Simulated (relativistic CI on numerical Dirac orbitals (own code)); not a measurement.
Calculated at this level of theory: Dirac-Coulomb-Breit CI, separate exchange-only KLI orbitals for each configuration, QED by a radiative potential, unscaled Slater integrals (own radial code, finite nucleus).

CI space (outside the closed core [Kr]): 4d10 4f14 5s, 4d10 4f14 5p, 4d10 4f13 5s2, 4d10 4f14 5d, 4d10 4f14 5f, 4d10 4f14 5g, 4d10 4f13 5s 5p, 4d9 4f14 5s2, 4d10 4f14 6s, 4d10 4f13 5s 5d, 4d10 4f14 6p, 4d9 4f14 5s 5p, 4d10 4f13 5s 5f, 4d10 4f14 6d, 4d10 4f13 5s 6s, 4d10 4f13 5s 5g. Double excitations out of closed p, d and f shells are left out; levels of such configurations are missing from the list, as are those of other unlisted configurations, and high levels can miss mixing partners.

At this charge energies of transitions that change n are usually good to better than 1 %, and those within a shell (Δn = 0) to a few per cent.

Outline of the computed level scheme of Ts LVII. Lowest level of each configuration: 4d10 4f14 5s 2S_1/2 at 0.00 eV; 4d10 4f14 5p 2P°_1/2 at 124.25 eV; 4d10 4f13 5s2 2F°_7/2 at 438.88 eV; 4d10 4f13 5s 5p 4D_7/2 at 549.35 eV; 4d10 4f14 5d 2D_3/2 at 691.47 eV; 4d10 4f14 5f 2F°_5/2 at 979.27 eV; 4d9 4f14 5s2 2D_5/2 at 1019.26 eV; 4d10 4f13 5s 5d 4P°_5/2 at 1111.84 eV; 4d9 4f14 5s 5p 2F°_5/2 at 1124.01 eV.

Some strong electric-dipole decays among the lowest 45 levels: 4d10 4f13 5s 5d 4D°_5/2 → 4d10 4f13 5s 5p 4D_7/2 (1.3e+13 s⁻¹); 4d10 4f14 5d 2D_3/2 → 4d10 4f14 5p 2P°_1/2 (9.6e+12 s⁻¹); 4d10 4f13 5s 5d 2H°_11/2 → 4d10 4f13 5s 5p 2G_9/2 (9.5e+12 s⁻¹); 4d10 4f13 5s 5p 2F_7/2 → 4d10 4f13 5s2 2F°_7/2 (9.4e+12 s⁻¹); 4d9 4f14 5s 5p 2F°_5/2 → 4d10 4f13 5s 5p 2G_7/2 (9.4e+12 s⁻¹); 4d10 4f13 5s 5p 2G_9/2 → 4d10 4f13 5s2 2F°_7/2 (9.2e+12 s⁻¹); 4d10 4f13 5s 5p 2G_7/2 → 4d10 4f13 5s2 2F°_5/2 (9.1e+12 s⁻¹); 4d10 4f13 5s 5p 2F_5/2 → 4d10 4f13 5s2 2F°_5/2 (8.8e+12 s⁻¹).

LS names give the leading component of a level, which can be under half, so a name can repeat, a term be missing and a line seem to break the LS rules.

Timing: the calculation behind this took 1.2 s on one thread of Arm Neoverse V1. The host was shared with other jobs, which can slow a run.
